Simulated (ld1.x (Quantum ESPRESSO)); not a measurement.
**u(r) = r·R(r): atom against pseudo-atom (No)**

Columns: radius, all-electron u(r) and pseudo u(r) of the 7s shell (level -21.00 eV) of nobelium in the configuration [Rn] 5f13 6d0 7s0 7p0; PBE, non-relativistic, RRKJ scheme, ld1.x (Quantum ESPRESSO) 7.5.

| r (bohr) | all-electron | pseudo |
| --- | --- | --- |
| 0.170 | -0.0085 | 0.0244 |
| 0.340 | -0.0323 | 0.0488 |
| 0.510 | 0.2251 | 0.0731 |
| 0.680 | 0.0818 | 0.0972 |
| 0.850 | -0.1722 | 0.1214 |
| 1.020 | -0.3297 | 0.1462 |
| 1.190 | -0.3571 | 0.1724 |
| 1.360 | -0.2854 | 0.2015 |
| 1.530 | -0.1558 | 0.2355 |
| 1.700 | -0.0019 | 0.2764 |
| 1.870 | 0.1530 | 0.3262 |
| 2.040 | 0.2945 | 0.3855 |
| 2.210 | 0.4147 | 0.4525 |
| 2.380 | 0.5108 | 0.5216 |
| 2.550 | 0.5826 | 0.5842 |
| 2.720 | 0.6315 | 0.6315 |
| 2.890 | 0.6597 | 0.6597 |
| 3.060 | 0.6698 | 0.6698 |
| 3.230 | 0.6650 | 0.6650 |
| 3.400 | 0.6478 | 0.6478 |
| 3.570 | 0.6213 | 0.6213 |
| 3.740 | 0.5880 | 0.5880 |
| 3.910 | 0.5502 | 0.5502 |
| 4.080 | 0.5098 | 0.5098 |
| 4.250 | 0.4683 | 0.4683 |
| 4.420 | 0.4271 | 0.4271 |

**Question.** How many radial nodes do the two functions have?

**Answer.** The all-electron 7s function has n − l − 1 = 6 (the table is too coarse to show those close to the nucleus); the pseudo-wave has 0, since the states of the same l below it are removed with the core.

**Question.** At about which radius was the pseudo-wave matched?

**Answer.** 2.85 bohr, where the columns begin to agree (steps of 0.17 bohr).

**Question.** Where does each function peak?

**Answer.** Outermost all-electron maximum near 3.06 bohr, pseudo maximum near 3.06 bohr (to the table’s step).

**Question.** Is the pseudo-wave norm-conserving?

**Answer.** Yes: the RRKJ scheme keeps the norm inside the radius equal to the all-electron one, which fixes the energy derivative of the logarithmic derivative at the level.

Run time: the calculation behind this took 3.3 s of wall time on one thread (processor not recorded).
